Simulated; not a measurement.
All-electron atom: the francium ion Fr4+ in [Xe] 4f14 5d9 6s2 6p3 5f1 (not the ground configuration). Method: Dirac Kohn-Sham, BLYP, spin-unpolarised, spherical densities, point nucleus; open shells fill j = l - 1/2 first; computed with a radial shooting solver on a logarithmic mesh with Libxc functionals.

Radial electron density D(r) = 4 pi r^2 rho(r):

r (bohr)  D(r) (e/bohr)
0.002919          64.66
0.003924          85.69
0.005276          107.1
0.007093          124.1
0.009537          131.2
0.01282           126.5
0.01724           117.0
0.02318           119.0
0.03116           141.3
0.04189           164.4
0.05632           156.6
0.07573           133.7
0.1018            145.5
0.1369            156.4
0.184             112.9
0.2474            96.41
0.3327            110.1
0.4473            72.24
0.6013            37.81
0.8085            29.14
1.087             17.46
1.461             8.723
1.965             4.273
2.642             1.301
3.552            0.1845
4.775           0.01100
6.42          0.0002581

D(r) has 4 maxima, at r = 0.00977, 0.0457, 0.126, 0.320 bohr, and minima at 0.0196, 0.0807, 0.228 bohr, inside which lie 2.05, 10.97, 30.18 electrons.

Time and hardware: the run behind this needed 0.27 s on one thread (processor not recorded).
